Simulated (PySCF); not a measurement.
# Substituent chemical shifts

Parent skeleton `[CH:1]#[C:2][C:3]#[C:4][SiH2:5][SiH2:6][NH2:7]`; one hydrogen on atom 5 is replaced by X. Hydrogens on one atom are averaged.

Computed data (PySCF): geometry: GFN2-xTB, shieldings: GIAO PBE0/pcSseg-1. One conformer, relativity neglected, isolated molecule, equivalent nuclei averaged.

Shifts are taken against calculated references (same method and geometry level): TMS for 13C (σref 186.93), 29Si (σref 349.16), 1H (σref 31.72); 15N (σref 267.73) vs NH3.

Parent (X = H): C1 73.3, C2 74.3, C3 102.1, C4 79.2, Si5 -101.2, Si6 -55.2, N7 -3.3, H(C1) 1.33, H(Si5) 4.34 ppm. Effects are Δδ = δ(X) − δ(H), positive for deshielding.

Known members:
```json
{"X": "OC2H5", "C1": "+2.6", "C2": "-0.3", "C3": "-0.2", "C4": "+6.1", "Si5": "+58.7", "Si6": "-4.5", "N7": "-2.6", "H(C1)": "+0.13", "H(Si5)": "+1.05"}
{"X": "CH2CN", "C1": "+2.6", "C2": "-0.7", "C3": "+1.0", "C4": "+2.2", "Si5": "+34.5", "Si6": "+3.0", "N7": "-0.3", "H(C1)": "+0.14", "H(Si5)": "+0.47"}
{"X": "NHSiH3", "C1": "+2.0", "C2": "+0.0", "C3": "-2.1", "C4": "+7.2", "Si5": "+46.8", "Si6": "+3.9", "N7": "-0.1", "H(C1)": "+0.14", "H(Si5)": "+0.89"}
{"X": "N=CH2", "C1": "+2.7", "C2": "-0.5", "C3": "+0.6", "C4": "+2.0", "Si5": "+39.9", "Si6": "-0.3", "N7": "-1.2", "H(C1)": "+0.17", "H(Si5)": "+1.22"}
{"X": "ethynyl", "C1": "+1.3", "C2": "+0.1", "C3": "-0.9", "C4": "+2.1", "Si5": "+11.5", "Si6": "+9.4", "N7": "+3.1", "H(C1)": "+0.07", "H(Si5)": "+0.57"}
```

Four more derivatives gave (Δδ, ppm):
| compound | C1 | C2 | C3 | C4 | Si5 | Si6 | N7 | H(C1) | H(Si5) |
| --- | --- | --- | --- | --- | --- | --- | --- | --- | --- |
| 1 | +1.0 | -0.1 | -1.9 | +6.3 | +57.7 | -1.6 | -1.8 | +0.07 | +1.01 |
| 2 | +1.0 | -0.1 | -0.4 | +5.0 | +35.1 | +3.8 | +4.0 | +0.05 | +0.35 |
| 3 | +0.2 | +0.0 | -0.1 | +5.2 | +41.1 | +1.4 | +0.6 | +0.03 | +0.19 |
| 4 | +1.8 | -0.1 | +1.1 | +1.0 | +10.5 | -3.3 | -0.9 | +0.15 | +0.17 |

Their substituents are CH2SiH3, CHO, NMe2, nPr. Which is which?

Results:

1: X = NMe2 (C#CC#C[Si@H]([SiH2]N)N(C)C); 2: X = CH2SiH3 (C#CC#C[Si@@H](C[SiH3])[SiH2]N); 3: X = nPr (C#CC#C[Si@@H](CCC)[SiH2]N); 4: X = CHO (C#CC#C[Si@@H](C=O)[SiH2]N).

Experimental scales use liquid or dissolved standards, which lie at an offset from isolated NH3 (liquid NH3: subtract about 20 ppm).

Cost: 10 timed runs behind this (PBE0/pcSseg-1 NMR shielding; inputs of 14 to 23 atoms) needed 18 s to 2.5 min of wall time each (median 91 s), on one thread of various Arm Neoverse processors. The hosts were shared with other jobs.
